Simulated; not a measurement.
Values are calculated unless marked as measured or tabulated.
Q: Fm, configuration [Rn] 5f12 7s1 7p1 (not the ground configuration). Level of theory: scalar-relativistic Kohn-Sham, PBEsol, spin-polarised, spherical densities, finite nucleus; open shells are filled with parallel spins first (spin-orbit coupling, left out, can overturn this in heavy ions); Fermi nuclear charge, rms radius 5.89 fm (estimated from 0.836 A^(1/3) + 0.57 fm) (a radial shooting solver on a logarithmic mesh with Libxc functionals). Some entries of the table are withheld. Estimate them.

orbital,occ.,eigenvalue (hartree),<r^2> (bohr^2),<1/r> (bohr^-1)
1s up,1,-5237.387,0.0002051,143.7
1s down,1,-5237.386,0.0002051,143.7
2s up,1,-1012.130,0.003028,33.94
2s down,1,-1012.129,0.003028,33.94
2p up,3,-813.8026,0.002845,26.91
2p down,3,-813.8020,0.002845,26.91
3s up,1,-262.1943,0.01944,12.40
3s down,1,-262.1840,0.01944,12.40
3p up,3,-208.1708,0.02162,10.45
3p down,3,-208.1598,0.02162,10.45
3d up,5,-167.1405,0.01815,9.592
3d down,5,-167.1318,0.01815,9.593
4s up,1,-69.91027,0.08813,5.435
4s down,1,-69.90322,0.08813,5.435
4p up,3,-52.32204,0.1054,4.665
4p down,3,-52.31586,0.1054,4.665
4d up,5,-36.69497,0.1140,4.208
4d down,5,-36.68807,0.1140,4.208
4f up,7,-20.88713,0.1078,3.869
4f down,7,-20.87685,0.1078,3.869
5s up,1,-16.09160,0.3592,2.517
5s down,1,-16.06089,0.3588,2.519
5p up,3,-10.44693,0.4646,2.136
5p down,3,-10.40855,0.4640,2.138
5d up,5,-5.09929,0.6279,1.793
5d down,5,-5.05527,0.6273,1.795
6s up,1,-2.28377,1.752,1.062
6s down,1,-2.24445,1.760,1.059
6p up,3,-0.99716,2.914,0.8058
6p down,3,-0.96573,2.918,0.8037
5f up,7,-0.26840,1.564,(1)
5f down,5,-0.22516,1.580,(2)
7s up,1,-0.20496,(3),0.3358
7s down,0,-0.16261,(4),0.3424
7p up,1,-0.06955,35.25,0.2206

A: 
(1) 5f up <1/r> (bohr^-1): 1.211
(2) 5f down <1/r> (bohr^-1): 1.207
(3) 7s up <r^2> (bohr^2): 15.55
(4) 7s down <r^2> (bohr^2): 14.96

Run time: the calculation behind this took 0.48 s on one thread (processor not recorded).
